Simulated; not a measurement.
Results of a calculation; reference values are marked as such.
Species: Np+. Configuration: [Rn] 5f5 6f1 (not the ground configuration). Code: a radial shooting solver on a logarithmic mesh with Libxc functionals. Model: scalar-relativistic Kohn-Sham, LDA (Slater exchange, Perdew-Wang correlation), spin-unpolarised, spherical densities, point nucleus.

Local quantities along the radius. ELF = 1/(1 + alpha^2) is the electron localisation function; alpha = (tau - tau_W)/tau_unif compares the Pauli kinetic energy density with that of the uniform gas. tau is taken from the large components.

r (bohr)     ELF    alpha
0.0005397  1.000  0.01634
0.0007612  1.000  0.01834
0.001074   1.000  0.02130
0.001515   0.999  0.02589
0.002137   0.999  0.03349
0.003014   0.998  0.04705
0.004251   0.995  0.07381
0.006045   0.982   0.1356
0.008527   0.922   0.2902
0.01203    0.676   0.6931
0.01697    0.361    1.329
0.02393    0.422    1.171
0.03376    0.698   0.6575
0.04762    0.697   0.6599
0.06717    0.380    1.277
0.09474    0.520   0.9601
0.1336     0.692   0.6678
0.1885     0.321    1.456
0.2659     0.618   0.7857
0.3781     0.625   0.7748
0.5334     0.319    1.460
0.7523     0.643   0.7446
1.061      0.411    1.196
1.497      0.506   0.9885
2.112      0.524   0.9528
2.979      0.111    2.824
4.201      0.001    25.90
5.926      0.004    16.77
8.36       0.010    10.10
11.79      0.006    13.23
16.63      0.000    49.08

On this mesh the ELF has minima near r = 0.020, 0.080, 0.19, 0.53, 1.3 bohr, which separate the shells, and maxima near 0.040 (0.74), 0.13 (0.69), 0.32 (0.72), 0.75 (0.64), 1.8 (0.58).

Cost: the run behind this took 0.26 s on one thread of Arm Neoverse N1. The host was shared with other jobs, which can slow a run.
